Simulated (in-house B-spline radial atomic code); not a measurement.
## No⁵⁺: [Rn] 5f11

Method: Dirac-Kohn-Sham CAM-B3LYP, spherical fractional occupations, Fermi nucleus of rms radius 5.89892 fm. Calculated with a radial B-spline atomic code at the basis-set limit.

Effective charges: Z_r = [3n² - l(l+1)]/(2<r>) from the radius, Z_e = n√(-2ε) from the energy, and Slater's rules. Values are occupation-weighted means over j. An effective charge above Z reflects the relativistic contraction of the inner shells.

```tsv
shell	electrons	ε (eV)	<r> (bohr)	Z_r	Z_e	Slater
1s	2	-149720	0.01162	129.07	104.90	101.70
2s	2	-29225	0.04784	125.42	92.69	97.85
2p	6	-24000	0.04585	109.06	84.00	97.85
3s	2	-7681	0.1253	107.72	71.28	90.75
3p	6	-6234	0.1308	95.59	64.22	90.75
3d	10	-4886.5	0.1216	86.34	56.85	80.85
4s	2	-2129.3	0.27	88.89	50.04	74.25
4p	6	-1649.3	0.2927	78.57	44.04	74.25
4d	10	-1151.6	0.3056	68.71	36.80	62.85
4f	14	-698.23	0.2949	61.04	28.65	51.45
5s	2	-551.29	0.5463	68.64	31.83	44.35
5p	6	-393.11	0.615	59.35	26.88	44.35
5d	10	-222.66	0.7128	48.40	20.23	30.85
6s	2	-132.41	1.17	46.17	18.72	14.90
6p	6	-91.109	1.413	37.52	15.53	14.90
5f	11	-74.329	0.95	33.16	11.69	20.50
```

The least bound orbital is 5f7/2 at -73.16 eV, while the most diffuse is 6p3/2 (<r> = 1.484 bohr against 0.9599 bohr): energy order and size order differ.

Spin-orbit splittings of the orbital energies (j = l + 1/2 above j = l - 1/2 when positive): 2p 6488 eV, 3p 1537 eV, 3d 290.2 eV, 4p 422 eV, 4d 74.09 eV, 4f 20.78 eV, 5p 111.6 eV, 5d 16.62 eV, 6p 20.63 eV, 5f 2.724 eV.

For the 1s electron the small component carries 16.3 % of the norm, the zero-frequency Breit interaction raises the level by 739.7 eV, self-energy by 541.7 eV, and vacuum polarisation lowers it by 159.5 eV.

The density falls to 0.001 bohr⁻³ at 3.006 bohr; Σ<r²> = 40.812 bohr² gives, by the non-relativistic formula and without the paramagnetism of open shells, a Langevin diamagnetic susceptibility of -32.32×10⁻⁶ cm³/mol.

Caution: exact exchange at fractional occupations of open shells leaves self-interaction of up to several eV.

Timing: the run behind this needed 7.8 s of wall time on one thread (processor not recorded).
